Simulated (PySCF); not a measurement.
These 2 structures share the formula C6H4BrCl. Computed with PBE0-D3(BJ)/def2-SVP geometry optimisation, gas phase in PySCF 2.14.0. Energies are electronic, without zero-point or thermal terms, for one conformer each. No frequencies were run at this level. Point groups hold within 0.08 Å.

Task: Rank from lowest to highest electronic energy at this level (kJ/mol).
A. `ClC1=CC(Br)=CC=C1` (1-bromo-3-chlorobenzene)
B. 4-bromochlorobenzene, `Clc1ccc(Br)cc1`

Result: B (0.0), A (0.2).

Neighbours about 10 kJ/mol apart or less (Clc1ccc(Br)cc1 and Clc1cccc(Br)c1) can change places with a better method, another conformer or zero-point energy.

| SMILES | E (Eh) | E rel (kJ/mol) | dipole (D) | point group | A, B, C (MHz) |
| --- | --- | --- | --- | --- | --- |
| Clc1ccc(Br)cc1 | -3264.07264 | 0.0 | 0.03 | C2v | 5668, 442.4, 410.4 |
| Clc1cccc(Br)c1 | -3264.07257 | 0.2 | 1.48 | Cs | 2574, 568.0, 465.3 |

Task: As an exercise, what shares would exp(−E/RT) give at 500 K from these electronic energies alone (no entropy, no degeneracies)?

Result: RT = 4.157 kJ/mol: Clc1ccc(Br)cc1 51.2 %, Clc1cccc(Br)c1 48.8 %.

Timing: of two timed runs behind this (PBE0-D3(BJ)/def2-SVP geometry optimisation; inputs of 12 atoms), the shorter took 58 s of wall time and the longer 61 s, on one thread of Arm Neoverse V1 or Intel Xeon Platinum 8488C. The hosts were shared, so the times are rough.
